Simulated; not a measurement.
Reactions of `C#C[Se]BF`.

Gas-phase electronic energies from the program, PBE0-D4/def2-TZVP geometries. CCSD(T)/CBS is the MP2 limit (def2-TZVPP, def2-QZVPP) plus CCSD(T) − MP2 in def2-TZVPP, frozen cores. This one scheme is used for every species, atoms too. DFT in def2-TZVPP. Open shells (•) are unrestricted, without spin–orbit coupling. Spin–orbit coupling would lower the free atoms: a little for B, C, F; clearly for Se. def2 core potentials past Kr. For Ga, Ge, Se, Sn outer-core shells are correlated without core-valence functions, so the limit isn't a true one: a few kJ/mol of doubt a bond, and 10 to 20 or more in all where bonds break to atoms. Scalar relativity is left out up to krypton. Each species was taken in one conformer, which may not be the lowest.

```csv
reaction,CCSD(T)/CBS(def2) (kcal/mol)
`C#C[Se]BF` + `CBCl` → `C#C[Se]C` + `FBBCl`,?
`C#C[Se]BF` + SiH₄ → `C#C[Se][SiH3]` + `BF`,2.4
`C#C[Se]BF` + `N[CH2][SnH3]` → `FBN[CH2][SnH3]` + `C#C[SeH]`,-17.0
`C#C[Se]BF` → B• + 2 C• + F• + 2 H• + Se•,691.4
`C#C[Se]BF` + `[F][GaH][F]` → `FB[SeH]` + `C#[C][Ga]([F])[F]`,?
`C#C[Se]BF` + `[OH][GeH3]` → `FB[O][GeH3]` + `C#C[SeH]`,-20.3
`C#C[Se]BF` + H₂ → `C#C[SeH]` + `BF`,?
`C#C[Se]BF` + `CCS` → `C#CCCS` + `FB[SeH]`,-6.0
`C#C[Se]BF` + H₂Se → `FB[SeH]` + `C#C[SeH]`,-0.1
`C#C[Se]BF` + CH₄ → `C#C[Se]C` + `BF`,27.5
```

Question: Fill in the missing values. (Estimate.)

Answer: the program gave: `C#C[Se]BF` + `CBCl` → `C#C[Se]C` + `FBBCl`: +35.3 kcal/mol; `C#C[Se]BF` + `[F][GaH][F]` → `FB[SeH]` + `C#[C][Ga]([F])[F]`: -17.4 kcal/mol; `C#C[Se]BF` + H₂ → `C#C[SeH]` + `BF`: +13.2 kcal/mol.

Largest T1 diagnostic: 0.015, for `[F][GaH][F]`.

Wall times of runs on species here (2 to 12 atoms): PBE0-D4/def2-TZVPP single point (20 runs), 0.05 to 6.5 s each; PBE0-D4/def2-TZVP relaxation (20 runs), 0.15 to 98 s each; CCSD(T)/def2-TZVPP single point (20 runs), 0.1 s to 12 min each; PBE0-D4/def2-TZVP vibrational analysis (20 runs), 0.15 s to 3.5 min each. They ran on 2 to 4 threads of various AMD EPYC, Arm Neoverse and Intel Xeon processors (where recorded). Some hosts were shared, so the times are rough. The program was a development build.
